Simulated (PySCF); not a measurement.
B(H)2(OH) (BH3O), SMILES BO. Atoms are numbered in the order given.

```xyz
5

B     -0.0311     0.7114     0.0000
H      0.9653     1.3728     0.0000
H     -1.1303     1.1974     0.0000
O      0.1278    -0.6270     0.0000
H     -0.7018    -1.1112     0.0000
```

Coordinates come from a PBE0-D3(BJ)/def2-TZVP optimisation.

The numbers are results of M06-2X/def2-TZVPD (PySCF), not measurements.

Mulliken values depend strongly on the basis, most of all with diffuse functions as here. ESP charges are fitted to the potential on shells at 1.4 to 2.0 van der Waals radii. Atomic charges (e):

```csv
atom,meta-Löwdin,ESP fit,IAO,Mulliken
B1,___,0.41,0.19,0.20
H2,___,-0.09,-0.01,-0.01
H3,___,-0.14,-0.03,-0.02
O4,___,-0.58,-0.53,-0.53
H5,___,0.41,0.38,0.35
```

Problem. Some entries are withheld; supply them. (The exact figures need the calculation; the answer reports its results.)

Solution. 
- B1, meta-Löwdin: 0.16
- H2, meta-Löwdin: 0.00
- H3, meta-Löwdin: -0.02
- O4, meta-Löwdin: -0.49
- H5, meta-Löwdin: 0.36
